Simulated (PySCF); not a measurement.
## Bonding in [InMe4]-

Compound: [InMe4]-, C4H12In (charge -1).
Structure used (PBE0-D3(BJ)/def2-SVP), in Å, numbered top down from 1:
```xyz
17
C4H12In angstrom
In     0.0000   -0.0044    0.0032
C     -0.0004   -0.0241    2.2450
H     -1.0256    0.0686    2.6465
H      0.5906    0.8129    2.6578
H      0.4270   -0.9593    2.6482
C      2.1122    0.0111   -0.7466
H      2.1508   -0.0854   -1.8462
H      2.7046   -0.8196   -0.3230
H      2.6277    0.9510   -0.4794
C     -1.0576    1.8357   -0.7208
H     -0.9671    1.9537   -1.8153
H     -0.6444    2.7475   -0.2544
H     -2.1358    1.8028   -0.4829
C     -1.0576   -1.8262   -0.7641
H     -2.0633   -1.9242   -0.3188
H     -0.5028   -2.7516   -0.5283
H     -1.1867   -1.7890   -1.8607
```

Bond orders from the PBE0/pcSseg-1 (def2-TZVP on In) density (PySCF). Isolated species at its PBE0-D3(BJ)/def2-SVP geometry, gas phase. Atoms past krypton carry effective core potentials; spin–orbit coupling is left out. The pcSseg-1 basis has no diffuse functions, a weakness for an anion.

Question: Set the Mayer orders of the bonds beside their lengths.

Answer: 
| bond | length (Å) | Mayer order |
| --- | --- | --- |
| In1–C2 | 2.242 | 0.782 |
| In1–C6 | 2.241 | 0.782 |
| In1–C10 | 2.242 | 0.782 |
| In1–C14 | 2.242 | 0.782 |
| C2–H3 | 1.105 | 0.960 |
| C2–H4 | 1.105 | 0.960 |
| C2–H5 | 1.104 | 0.960 |
| C6–H7 | 1.105 | 0.960 |
| C6–H8 | 1.105 | 0.960 |
| C6–H9 | 1.105 | 0.960 |
| C10–H11 | 1.105 | 0.960 |
| C10–H12 | 1.104 | 0.960 |
| C10–H13 | 1.105 | 0.960 |
| C14–H15 | 1.104 | 0.960 |
| C14–H16 | 1.104 | 0.960 |
| C14–H17 | 1.105 | 0.960 |

Question: Sum the orders of all bonds at each heavy atom with more than one neighbour.

Answer: In1 3.128, C2 3.662, C6 3.662, C10 3.662, C14 3.662. Orders between atoms that aren't bonded are not in these sums.

The Mayer order sums products of elements of PS (density times overlap matrix) between the two atoms' basis functions, so it depends on the basis set.

These values come from a run that also computed NMR shieldings. Time: 1.9 min wall, 79 s CPU (grids of density and orbitals included); peak memory 1.1 GiB. Hardware: an Intel Xeon at 2.50 GHz with one thread, no GPU, shared host.
